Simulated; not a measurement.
Ge2+, 30 electrons, occupied as [Ar] 3d9 4s2 5s1 (not the ground configuration). Calculated with a radial shooting solver on a logarithmic mesh with Libxc functionals: scalar-relativistic Kohn-Sham, exchange-only PBE, spin-polarised, spherical densities, finite nucleus; open shells are filled with parallel spins first; Fermi nuclear charge, rms radius 4.0742 fm.

Normalised radial functions P(r) = r R(r), r in bohr:

r	3p up	4s up	5s up
0.005703	0.0123	0.0756	0.0344
0.006587	0.0160	0.0843	0.0384
0.007607	0.0208	0.0936	0.0427
0.008785	0.0269	0.1033	0.0471
0.01015	0.0349	0.1132	0.0516
0.01172	0.0450	0.1230	0.0561
0.01353	0.0579	0.1323	0.0603
0.01563	0.0743	0.1406	0.0641
0.01805	0.0947	0.1472	0.0671
0.02084	0.1202	0.1512	0.0689
0.02407	0.1514	0.1517	0.0691
0.0278	0.1893	0.1476	0.0672
0.03211	0.2346	0.1376	0.0627
0.03708	0.2877	0.1205	0.0549
0.04282	0.3484	0.0954	0.0434
0.04906	0.4119	0.0637	0.0289
0.05666	0.4838	0.0216	0.0098
0.06543	0.5569	-0.0282	-0.0130
0.07557	0.6258	-0.0835	-0.0382
0.08727	0.6829	-0.1405	-0.0641
0.1008	0.7186	-0.1935	-0.0882
0.1164	0.7215	-0.2354	-0.1072
0.1344	0.6797	-0.2579	-0.1174
0.1552	0.5826	-0.2532	-0.1150
0.1793	0.4233	-0.2149	-0.0972
0.2071	0.2016	-0.1406	-0.0630
0.2391	-0.0740	-0.0339	-0.0140
0.2762	-0.3840	0.0944	0.0447
0.3189	-0.6995	0.2266	0.1048
0.3683	-0.9852	0.3395	0.1554
0.4254	-1.2053	0.4085	0.1849
0.4874	-1.3268	0.4146	0.1847
0.5629	-1.3505	0.3478	0.1498
0.65	-1.2706	0.2072	0.0804
0.7507	-1.1084	0.0079	-0.0152
0.867	-0.8965	-0.2239	-0.1228
1.001	-0.6706	-0.4555	-0.2236
1.156	-0.4616	-0.6535	-0.2975
1.335	-0.2902	-0.7896	-0.3257
1.542	-0.1650	-0.8460	-0.2951
1.781	-0.0838	-0.8191	-0.2016
2.057	-0.0374	-0.7212	-0.0534
2.376	-0.0144	-0.5777	0.1283
2.744	-0.0047	-0.4179	0.3128
3.169	-0.0013	-0.2734	0.4699
3.659	-0.0003	-0.1615	0.5689
4.226	0.0000	-0.0834	0.5796
4.842	0.0000	-0.0386	0.5130
5.592	0.0000	-0.0144	0.3941
6.458	0.0000	-0.0044	0.2641
7.458	0.0000	-0.0011	0.1521
8.613	0.0000	-0.0002	0.0733
9.947	0.0000	0.0000	0.0289
11.49	0.0000	0.0000	0.0091
13.27	0.0000	0.0000	0.0023

3p up: eigenvalue -151.65 eV, 1 radial node at r = 0.231 bohr, <r> = 0.639 bohr, 90 % of the charge inside 0.979 bohr. 4s up: eigenvalue -35.800 eV, 3 radial nodes at r = 0.0605, 0.249, 0.755 bohr, <r> = 1.81 bohr, 90 % of the charge inside 2.66 bohr. 5s up: eigenvalue -12.674 eV, 4 radial nodes at r = 0.0604, 0.248, 0.735, 2.15 bohr, <r> = 4.25 bohr, 90 % of the charge inside 6.01 bohr.

Timing: the run behind this took 0.22 s of wall time on one thread (processor not recorded).
